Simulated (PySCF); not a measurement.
Point groups of optimised structures. Method used: PBE0/pcSseg-1 in PySCF (dipole) on a GFN2-xTB geometry, gas phase. The symmetry is that of the one conformer found, every atom within 0.08 Å of its image; none is proved a minimum here.

Point group, rotor type and polarity of `[N:1]#[C:2]/[CH:3]=[C:4]1[CH:5]=[CH:6]/[C:7](=[CH:8]/[F:9])[SiH2:10]\1`?

Cs; near-prolate asymmetric top; symmetry number 1; 2 operations, which sort the 16 atoms into 15 sets; dipole 4.00 D, in the ab plane, which is the mirror; heavy atoms equivalent by symmetry: none.

Point group, rotor type and polarity of `[CH2:1]=[CH:2][CH2:3][Si@H:4]([CH2:5][F:6])[C:7](=[CH2:8])[Cl:9]` with C1–C2–C3–Si4 -105°, C2–C3–Si4–C5 178°, C3–Si4–C5–F6 65°, C3–Si4–C7–C8 -114°?

C1; asymmetric top; symmetry number 1; this conformer is chiral (no improper operation); dipole 1.66 D; A, B, C = 1103, 901.4, 625.1 MHz.

`[N:1]#[C:2][SiH2:3]/[CH:4]=[C:5]1[CH:6]=[CH:7][C:8]/1=[CH:9]\[F:10]` with C2–Si3–C4–C5 58°: symmetry, top, dipole?

C1; asymmetric top; symmetry number 1; this conformer is chiral (no improper operation); dipole 4.54 D; A, B, C = 1456, 851.1, 605.1 MHz.

Time and hardware: 3 timed runs behind this (PBE0/pcSseg-1 NMR shielding; inputs of 16 to 19 atoms) needed 83 to 94 s of wall time each, on one thread of Arm Neoverse N1. The hosts were shared with other jobs, which can slow a run.
